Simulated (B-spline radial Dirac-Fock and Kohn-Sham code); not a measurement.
**Binding energies of U⁹¹⁺**

System: U⁹¹⁺ in the configuration 1s1; nuclear rms radius 5.8571 fm (A = 238).

Model: Dirac-Fock ΔSCF + Breit + QED. Program: a B-spline atomic structure program. Correlation energy is missing from these numbers. Energies are counted from the vacuum level.

All terms are in eV, carry their sign (relaxation lowers the binding energy) and add up to the binding energy; ⟨r⟩ is the mean radius of the orbital in the initial state.

| subshell | −ε (Koopmans) | relaxation | Breit | self-energy | vacuum polarisation | binding energy | ⟨r⟩ (bohr) |
| --- | --- | --- | --- | --- | --- | --- | --- |
| K | 132081.3 | 0.00 | 0.00 | -355.06 | 88.62 | 131814.8 | 0.014 |

For the deepest level, K (1s), the Breit terms make up 0.000 % of the binding energy, QED -0.202 % and orbital relaxation 0.000 %.

Going to the tabulated ground configuration of the next ion removes an electron from K (1s), computed at 131814.8 eV. NIST lists 131816.2 ± 0.5 eV as the ionisation energy of this species (theoretical), +1.36 eV from the computed value.
